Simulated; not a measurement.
Numerical settings for the astatine ion At+, [Hg] 6p4. Calculated with a radial shooting solver on a logarithmic mesh with Libxc functionals: Dirac Kohn-Sham, LDA (Slater exchange, Perdew-Wang correlation), spin-unpolarised, spherical densities, point nucleus; open shells fill j = l - 1/2 first. The defaults (mesh step 0.008 in ln r, mesh end at 40 bohr or more with all orbitals vanishing there, Anderson mixing 0.5 over 9 steps, residual threshold near 1e-9 with the energy settled to 1e-9 hartree or 1e-11 of itself, here a cap of 66 iterations) give E = -22915.267 hartree and 6p3/2 at -13.514 eV in 14 iterations. Run on one thread of a shared host, so times are rough (Arm Neoverse N1): 0.27 s of CPU time, 0.27 s wall, 14 iterations on 2648 mesh points. Changes against that run (0 stands for a change within the tolerance of the run):

\begin{tabular}{lrrrrr}
setting & iterations & converged & E (mhartree) & e(6p3/2) (meV) & CPU (s) \\ \hline
mesh step in ln r 0.2 & 4 & no & diverged & - & 0.01 \\
mesh step in ln r 0.12 & 4 & no & diverged & - & 0.02 \\
mesh step in ln r 0.08 & 2 & no & diverged & - & 0.08 \\
mesh end (bohr) 8 & 14 & yes & +0.362 & +18.9 & 0.25 \\
mesh end (bohr) 12 & 14 & yes & 0 & +0.0257 & 0.26 \\
residual threshold 0.001 & 8 & yes & 0 & +0.157 & 0.2 \\
residual threshold 0.1 & 8 & yes & 0 & +0.157 & 0.19 \\
mixing 1 & 12 & yes & 0 & 0 & 0.24 \\
linear mixing, mixing 0.8 & 66 & no & 0 & 0 & 0.98 \\
linear mixing, mixing 0.05 & 66 & no & +0.45 & -155 & 1.1 \\
mixing history 3 & 15 & yes & 0 & 0 & 0.27 \\
iteration cap 2 & 2 & no & +2.32e+03 & -8.54e+03 & 0.06 \\
\end{tabular}

No run marked as converged misses the energy by more than 1 mhartree. A mesh that ends early acts as a hard wall.
